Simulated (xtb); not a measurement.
xtb was given this input:
```
$ xtb mol.xyz --gfn 2 --chrg 1 --uhf 1 --ohess --json

# file mol.xyz
21

C     -0.11670586    -2.24278719    -1.65173879
O     -0.10268118    -0.88467916    -1.35115769
Si     0.00095962    -0.00044419    -0.00058621
O     -0.63894185     1.45284767    -0.30608731
C     -1.69580926     1.93597961    -1.07150182
O     -0.77774819    -0.79708858     1.17152039
C     -0.74507282    -0.80614135     2.56259729
O      1.52915643     0.22439067     0.47974697
C      2.54887460     1.11698217     0.16596616
H     -0.54575355    -2.83431593    -0.84336315
H      0.90213945    -2.58557608    -1.86871056
H     -0.70010660    -2.37121716    -2.57058672
H     -1.45218806     2.96551655    -1.35663978
H     -2.60733703     1.97775207    -0.46339402
H     -1.86754280     1.32617893    -1.95817493
H      0.24834443    -0.57668255     2.94731708
H     -1.47436083    -0.08841114     2.95683738
H     -1.06270741    -1.80141888     2.89294884
H      3.18056348     0.69576993    -0.62534678
H      2.16017216     2.08703202    -0.14285913
H      3.17934042     1.22362660     1.05606279
```

### Question
What is the computed harmonic frequencies (imaginary ones negative) (xtb with GFN2-xTB)?

### Answer
-16, 49, 59, 66, 67, 76, 84, 85, 89, 120, 122, 201, 209, 214, 312, 352, 354, 610, 758, 779, 781, 1035, 1037, 1044, 1046, 1056, 1071, 1075, 1112, 1115, 1116, 1119, 1196, 1333, 1334, 1339, 1352, 1374, 1374, 1375, 1376, 1403, 1405, 1406, 1414, 2895, 2895, 2896, 2897, 2921, 2922, 2924, 2931, 2996, 2997, 2997, 2997 cm⁻¹

The imaginary mode means that the optimisation ended on a saddle point, not a minimum. The electronic smearing also spreads the cation's hole over two nearly degenerate orbitals (occupations of about 1.5 each), so a distorted structure may lie lower. The energies below belong to this saddle point.

### Question
Give the zero-point energy at the level GFN2-xTB.

### Answer
100.3 kcal/mol

### Question
Predict the total energy at the end of the optimisation from GFN2-xTB.

### Answer
-32.3429 Eh
